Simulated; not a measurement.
All-electron atom: Sm IV in [Kr] 4d10 4f6 5s1 5p6 (not the ground configuration). All-electron calculation, scalar-relativistic Kohn-Sham, LDA (Slater exchange, Perdew-Wang correlation), spin-polarised, spherical densities, finite nucleus; open shells are filled with parallel spins first (spin-orbit coupling, left out, can overturn this in heavy ions); Fermi nuclear charge, rms radius 5.0819 fm. Program: a radial shooting solver on a logarithmic mesh with Libxc functionals.

Unscreened Slater integrals over Kohn-Sham orbitals (hartree). They are taken over the spin-up orbitals.

\begin{tabular}{lr}
integral & value \\ \hline
F0(4f,4f) & 0.99998 \\
F2(4f,4f) & 0.46589 \\
F4(4f,4f) & 0.29034 \\
F6(4f,4f) & 0.20831 \\
F0(4f,5p) & 0.67126 \\
F2(4f,5p) & 0.24485 \\
G2(4f,5p) & 0.13716 \\
G4(4f,5p) & 0.10469 \\
F0(4f,5s) & 0.74513 \\
G3(4f,5s) & 0.15429 \\
F0(4f,4d) & 1.1403 \\
F2(4f,4d) & 0.53715 \\
F4(4f,4d) & 0.34061 \\
G1(4f,4d) & 0.63291 \\
G3(4f,4d) & 0.39447 \\
G5(4f,4d) & 0.27806 \\
F0(5p,5p) & 0.56863 \\
F2(5p,5p) & 0.30760 \\
F0(5p,5s) & 0.60527 \\
G1(5p,5s) & 0.40646 \\
F0(5p,4d) & 0.70982 \\
F2(5p,4d) & 0.20215 \\
G1(5p,4d) & 0.057289 \\
G3(5p,4d) & 0.055798 \\
F0(5s,5s) & 0.65250 \\
F0(5s,4d) & 0.79777 \\
G2(5s,4d) & 0.086796 \\
F0(4d,4d) & 1.3412 \\
F2(4d,4d) & 0.68097 \\
F4(4d,4d) & 0.45508 \\
\end{tabular}

Derived for the open shells (J is the average intra-shell exchange parameter used in DFT+U). 4f: F4/F2 = 0.623, F6/F2 = 0.447, J = (286 F2 + 195 F4 + 250 F6)/6435 = 0.03760 hartree.

Timing: the run behind this took 0.3 s of wall time on one thread (processor not recorded).
